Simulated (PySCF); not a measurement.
CHCl, SMILES [CH]Cl (connectivity only; charge and spin as stated), neutral, multiplicity 1. Heavy atoms are numbered as in [CH:1][Cl:2]. Hydrogens are named by the atom that carries them.

Geometry: PBE0-D3(BJ)/def2-TZVPD. The isomer is the one that the SMILES or the coordinates give; other isomers of the formula were not compared.

The numbers are results of PySCF with PBE0/def2-TZVPD, not measurements.

Mulliken values depend strongly on the basis, most of all with diffuse functions as here. Atomic charges (e), one atom of each kind:

```tsv
atom	meta-Löwdin	IAO	Mulliken
C1 (CH)	?	-0.30	-0.08
Cl2	?	0.15	-0.04
H on C1	?	0.16	0.12
```

Q: What belongs in the gaps? (The exact figures need the calculation; the answer reports its results.)

A: 
- C1 (CH), meta-Löwdin: -0.25
- Cl2, meta-Löwdin: 0.12
- H on C1, meta-Löwdin: 0.12
